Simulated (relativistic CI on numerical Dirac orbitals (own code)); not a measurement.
Inner-shell lines of Tb32+

Method of calculation: Dirac-Coulomb-Breit CI, KLI orbitals optimised for each configuration, QED by a radiative potential, unscaled Slater integrals (own radial code, finite nucleus).

Configuration list (outside the closed core 1s2 2p6 3s2 3p6 3d10): 2s2.4s2.4p3, 2s.4s2.4p4, 2s.4s2.4p3.5p, 2s2.4s.4p4, 2s.4s.4p5, 2s.4s.4p4.5p. Levels of other configurations are missing.

The table holds the strongest lines. The upper levels have an inner-shell vacancy. Auger decay, open to those above the ionisation limit, is not computed, and radiative decays to configurations outside the model are missing too. Absolute energies can be off by a few tenths of a per cent, so close lines can change order. LS names give the leading component, which can be well under half, for lower levels too. Brackets number the levels in order of energy.

| E (eV) | Upper | Lower | A (s⁻¹) | gA (s⁻¹) |
| --- | --- | --- | --- | --- |
| 8601.0 | 2s.4s2.4p4 4P_3/2 [17] | 2s2.4s2.4p3 2P°_3/2 [5] | 2.29e+13 | 9.17e+13 |
| 8602.3 | 2s.4s2.4p4 2P_1/2 [18] | 2s2.4s2.4p3 2P°_3/2 [5] | 5.49e+13 | 1.10e+14 |
| 8603.0 | 2s.4s2.4p4 4P_5/2 [14] | 2s2.4s2.4p3 2D°_5/2 [3] | 2.90e+13 | 1.74e+14 |
| 8604.6 | 2s.4s2.4p4 2P_3/2 [15] | 2s2.4s2.4p3 2D°_5/2 [3] | 6.46e+13 | 2.58e+14 |
| 8605.4 | 2s.4s2.4p4 2S_1/2 [16] | 2s2.4s2.4p3 2P°_1/2 [4] | 7.16e+13 | 1.43e+14 |
| 8605.4 | 2s.4s2.4p4 2D_5/2 [19] | 2s2.4s2.4p3 2P°_3/2 [5] | 4.74e+13 | 2.84e+14 |
| 8606.3 | 2s.4s2.4p4 2D_3/2 [20] | 2s2.4s2.4p3 2P°_3/2 [5] | 2.44e+13 | 9.77e+13 |
| 8608.0 | 2s.4s2.4p4 4P_5/2 [14] | 2s2.4s2.4p3 4S°_3/2 [2] | 3.60e+13 | 2.16e+14 |
| 8649.1 | 2s.4s2.4p4 2D_3/2 [20] | 2s2.4s2.4p3 2P°_1/2 [4] | 3.73e+13 | 1.49e+14 |
| 8649.9 | 2s.4s2.4p4 4P_5/2 [14] | 2s2.4s2.4p3 2P°_3/2 [1] | 2.40e+13 | 1.44e+14 |
| 8651.5 | 2s.4s2.4p4 2P_3/2 [15] | 2s2.4s2.4p3 2P°_3/2 [1] | 1.08e+14 | 4.34e+14 |
| 8654.4 | 2s.4s2.4p4 2D_5/2 [19] | 2s2.4s2.4p3 2D°_5/2 [3] | 5.97e+13 | 3.58e+14 |
| 8654.9 | 2s.4s2.4p4 4P_3/2 [17] | 2s2.4s2.4p3 4S°_3/2 [2] | 4.78e+13 | 1.91e+14 |
| 8655.2 | 2s.4s2.4p4 2D_3/2 [20] | 2s2.4s2.4p3 2D°_5/2 [3] | 7.15e+13 | 2.86e+14 |
| 8656.0 | 2s.4s2.4p4 2S_1/2 [21] | 2s2.4s2.4p3 2P°_3/2 [5] | 1.18e+14 | 2.37e+14 |
| 8656.2 | 2s.4s2.4p4 2P_1/2 [18] | 2s2.4s2.4p3 4S°_3/2 [2] | 8.96e+13 | 1.79e+14 |
| 8657.3 | 2s.4s.4p5 4P°_5/2 [22] | 2s2.4s.4p4 4P_5/2 [6] | 6.61e+13 | 3.96e+14 |
| 8658.3 | 2s.4s2.4p4 2S_1/2 [16] | 2s2.4s2.4p3 2P°_3/2 [1] | 5.81e+13 | 1.16e+14 |
| 8661.5 | 2s.4s.4p5 2P°_3/2 [23] | 2s2.4s.4p4 4P_5/2 [6] | 6.42e+13 | 2.57e+14 |
| 9178.0 | 2s.4s.4p4.5p 4D°_7/2 [75] | 2s2.4s.4p4 4P_5/2 [6] | 1.67e+13 | 1.33e+14 |
| 9179.3 | 2s.4s2.4p3.5p 4P_5/2 [30] | 2s2.4s2.4p3 2P°_3/2 [1] | 1.77e+13 | 1.06e+14 |
| 9181.0 | 2s.4s2.4p3.5p 2F_7/2 [44] | 2s2.4s2.4p3 2D°_5/2 [3] | 1.84e+13 | 1.47e+14 |
| 9182.0 | 2s.4s2.4p3.5p 4P_5/2 [42] | 2s2.4s2.4p3 4S°_3/2 [2] | 1.49e+13 | 8.97e+13 |
| 9185.8 | 2s.4s2.4p3.5p 2D_5/2 [71] | 2s2.4s2.4p3 2P°_3/2 [5] | 1.96e+13 | 1.17e+14 |
| 9197.9 | 2s.4s.4p4.5p 4D°_7/2 [92] | 2s2.4s.4p4 4P_5/2 [6] | 1.16e+13 | 9.30e+13 |
| 9201.5 | 2s.4s2.4p3.5p 2D_5/2 [36] | 2s2.4s2.4p3 2P°_3/2 [1] | 3.16e+13 | 1.89e+14 |
| 9201.8 | 2s.4s.4p4.5p 4P°_5/2 [94] | 2s2.4s.4p4 4P_5/2 [6] | 2.78e+13 | 1.67e+14 |
| 9202.6 | 2s.4s.4p4.5p 4D°_7/2 [96] | 2s2.4s.4p4 4P_5/2 [6] | 2.18e+13 | 1.75e+14 |
| 9202.9 | 2s.4s2.4p3.5p 2D_5/2 [60] | 2s2.4s2.4p3 2D°_5/2 [3] | 2.30e+13 | 1.38e+14 |
| 9203.0 | 2s.4s2.4p3.5p 4P_3/2 [53] | 2s2.4s2.4p3 4S°_3/2 [2] | 2.39e+13 | 9.56e+13 |
| 9203.1 | 2s.4s2.4p3.5p 4P_5/2 [54] | 2s2.4s2.4p3 4S°_3/2 [2] | 2.26e+13 | 1.36e+14 |
| 9203.3 | 2s.4s2.4p3.5p 2F_7/2 [61] | 2s2.4s2.4p3 2D°_5/2 [3] | 2.54e+13 | 2.03e+14 |
| 9204.2 | 2s.4s2.4p3.5p 2D_3/2 [69] | 2s2.4s2.4p3 2P°_1/2 [4] | 3.12e+13 | 1.25e+14 |
| 9204.4 | 2s.4s2.4p3.5p 2D_5/2 [79] | 2s2.4s2.4p3 2P°_3/2 [5] | 3.04e+13 | 1.82e+14 |
| 9207.1 | 2s.4s2.4p3.5p 2P_3/2 [83] | 2s2.4s2.4p3 2P°_3/2 [5] | 2.31e+13 | 9.24e+13 |

The run behind this needed 0.54 s on one thread (processor not recorded).
